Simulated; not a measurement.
Reaction (ligand exchange at the In–O bond): `C[O][In]([F])[Cl]` + H–F → `[F][In]([F])[Cl]` + CH₃OH

Computed with an electronic-structure code on PBE0-D4/def2-TZVP structures; ΔE is electronic, products minus reactants. CCSD(T)/CBS adds triple-zeta CCSD(T) − MP2 to the extrapolated MP2 energy (def2 sets, frozen cores). This one scheme is used for every species. DFT in def2-TZVPP. def2 core potentials past Kr. For In outer-core shells are correlated without core-valence functions, which leaves a few kJ/mol of doubt a bond. One conformer a species, not always the lowest.

`C[O][In]([F])[Cl]`:

Z-matrix (Å, degrees):
```
C
O 1 1.414
H 1 1.095 2 113.5
H 1 1.094 2 107.7 3 119.6
H 1 1.096 2 111.2 3 -122.1
In 2 1.955 1 121.3 3 34.3
Cl 6 2.284 2 126.0 1 175.6
F 6 1.940 2 115.3 1 -6.0
```

H–F:

```xyz
2

F    -0.256   -0.348   -0.157
H     0.256    0.348    0.157
```

`[F][In]([F])[Cl]`:

```xyz
4

F    -0.913   -1.298   -1.135
In    0.004   -0.001   -0.051
F     1.063    1.267   -1.034
Cl   -0.153    0.031    2.220
```

CH₃OH:

Z-matrix (Å, degrees):
```
C
O 1 1.409
H 1 1.097 2 112.4
H 1 1.090 2 107.0 3 -118.5
H 1 1.097 2 112.4 3 123.0
H 2 0.959 1 108.5 3 -61.6
```

```csv
level,ΔE (kcal/mol)
BLYP-D4,-6.5
B97M-V,-8.2
BLYP,-8.2
r2SCAN,-7.2
```

(1) What does CCSD(T)/CBS give? (Best estimate.)

Largest T1 diagnostic among the species: 0.016.

Answers

(1) Computed: -4.8 kcal/mol. The listed levels differ from it by -1.7, -3.4, -3.4, -2.4 kcal/mol.

The D4 term adds +1.4 kcal/mol with B3LYP and +0.8 kcal/mol with PBE0; it sums over pairs of atoms, weighted by their polarisabilities, and B3LYP, whose exchange is more repulsive, gets the larger term. At CCSD(T), def2-SVP lies −2.7 kcal/mol from the extrapolated value and def2-TZVPP −0.1 kcal/mol.

B3LYP here is the variant with VWN-RPA as its local correlation; programs differ in this.

CCSD(T)/CBS has its own doubt, a few kJ/mol and more with outer-core shells, so smaller differences from it don't rank the levels.

Wall times of runs on species here (2 to 8 atoms): BLYP-D4/def2-TZVPP single point (4 runs), 0.15 to 2 s each; CCSD(T)/def2-SVP single point (4 runs), 0.15 to 6 s each; PBE0-D4/def2-TZVPP single point (4 runs), 0.15 to 2.7 s each; PBE0-D4/def2-TZVP relaxation (4 runs), 0.76 to 27 s each; CCSD(T)/def2-TZVPP single point (4 runs), 0.25 s to 2.9 min each; PBE0-D4/def2-TZVP vibrational analysis (4 runs), 1.2 s to 2 min each. They ran on 2 to 4 threads of Arm Neoverse V1 (where recorded). Some hosts were shared, so the times are rough. The program was a development build.
